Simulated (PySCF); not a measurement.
A PySCF script (with the pyscf-properties extension) for the NMR shieldings of `C[SiH2]N[SiH2]CCC#N`, C₄H₁₂N₂Si₂, on a GFN2-xTB geometry:

```python
import basis_set_exchange as bse
import numpy as np
from pyscf import gto, dft
from pyscf.prop import nmr

atoms = """
C     3.311060    0.780362    0.063469
Si    2.705470   -0.812630   -0.751541
N     0.981104   -0.889685   -0.537562
Si   -0.136743    0.311356   -0.007446
C    -1.874505   -0.441882   -0.173176
C    -2.946824    0.529756    0.322361
C    -4.259657   -0.042922    0.178384
N    -5.286531   -0.529652    0.048710
H     2.822670    1.649248   -0.366367
H     3.103670    0.781074    1.129059
H     4.381714    0.903609   -0.066263
H     3.014187   -0.813386   -2.188771
H     3.282667   -2.001254   -0.110772
H     0.574252   -1.766982   -0.820155
H    -0.055598    1.519438   -0.840179
H     0.106174    0.669990    1.397008
H    -2.083471   -0.696761   -1.213542
H    -1.948273   -1.369820    0.396244
H    -2.786139    0.769692    1.376701
H    -2.910378    1.461127   -0.248895
"""
names = dict.fromkeys(["C", "Si", "N", "H"], "pcSseg-1")
basis = {el: gto.basis.parse(bse.get_basis(n, elements=[el], fmt="nwchem")) for el, n in names.items()}
mol = gto.M(atom=atoms, basis=basis, charge=0, verbose=0)
mf = dft.RKS(mol, xc="PBE0")
mf.grids.level = 2
mf.grids.alignment = dft.numint.BLKSIZE   # the property module wants whole blocks of grid points
mf.conv_tol = 1e-9
mf.kernel()

calc = nmr.RKS(mf)   # GIAO
C = mf.mo_coeff
Co = C[:, mf.mo_occ > 0]
resp = mf.gen_response(singlet=True, hermi=2)
def vind(x):   # induced exchange potential for any number of trial vectors
    d = np.einsum("pi,xij,qj->xpq", C, 2 * x.reshape(-1, C.shape[1], Co.shape[1]), Co, optimize=True)
    return np.einsum("xpq,pi,qj->xij", resp(d - d.transpose(0, 2, 1)), C, Co, optimize=True).ravel()
mo1, _ = nmr.rhf.solve_mo1(calc, with_cphf=vind)
sigma = calc.kernel(mo1)
for i, s in enumerate(sigma):   # ppm
    w = np.linalg.eigvalsh((s + s.T) / 2)
    print("%2d %-2s iso %8.1f  s11 %8.1f  s22 %8.1f  s33 %8.1f" % (i, mol.atom_pure_symbol(i), w.mean(), *w))
```

**Question.** Give the expected output.

**Answer.** 
```
 0 C  iso    193.4  s11    187.8  s22    192.2  s33    200.1
 1 Si iso    380.1  s11    347.8  s22    366.9  s33    425.6
 2 N  iso    265.3  s11    230.8  s22    256.3  s33    308.9
 3 Si iso    382.0  s11    354.2  s22    359.3  s33    432.5
 4 C  iso    172.8  s11    158.0  s22    168.4  s33    192.0
 5 C  iso    175.4  s11    165.0  s22    175.2  s33    186.0
 6 C  iso     61.6  s11    -60.4  s22    -49.8  s33    295.0
 7 N  iso    -29.7  s11   -198.2  s22   -186.1  s33    295.1
 8 H  iso     31.2  s11     26.6  s22     29.8  s33     37.2
 9 H  iso     31.2  s11     26.7  s22     29.2  s33     37.5
10 H  iso     31.5  s11     27.2  s22     27.5  s33     39.9
11 H  iso     26.6  s11     22.6  s22     25.0  s33     32.2
12 H  iso     26.7  s11     22.8  s22     25.0  s33     32.2
13 H  iso     32.6  s11     22.2  s22     31.6  s33     43.9
14 H  iso     26.9  s11     22.8  s22     26.9  s33     31.0
15 H  iso     26.9  s11     22.7  s22     27.1  s33     31.0
16 H  iso     30.5  s11     25.8  s22     30.6  s33     35.1
17 H  iso     30.5  s11     25.8  s22     30.7  s33     35.2
18 H  iso     29.6  s11     24.0  s22     29.7  s33     35.3
19 H  iso     29.7  s11     24.0  s22     29.7  s33     35.3
```

These numbers come from an equivalent density-fitted implementation of the same equations, which agrees with the script to about 0.01 ppm for H and up to a few tenths of a ppm for heavy atoms, so last digits may differ.

**Question.** Turn these shieldings into chemical shifts. References, each an isolated molecule treated in the same way: ¹³C (186.93 ppm) and ²⁹Si (349.16 ppm) and ¹H (31.72 ppm) against TMS; ¹⁵N (267.73 ppm) against NH3.

**Answer.** Averaging equivalent atoms: C 6: 125.3; C 4: 14.1; C 5: 11.5; C 0: -6.4; Si 1: -31.0; Si 3: -32.9; N 7: 297.5; N 2: 2.4; H 11/12: 5.06; H 14/15: 4.80; H 18/19: 2.06; H 16/17: 1.21; H 8/9/10: 0.42; H 13: -0.86 ppm. Experimental scales use liquid or dissolved standards, which lie at an offset from isolated NH3 (liquid NH3: subtract about 20 ppm). Unscaled 15N shifts of sp2 nitrogen come out 20 to 40 ppm too high even then.

Size and cost of the density-fitted run: 210 basis functions, 91 s wall time on 1 thread of an Arm Neoverse N1, shared host; peak memory 0.94 GiB.
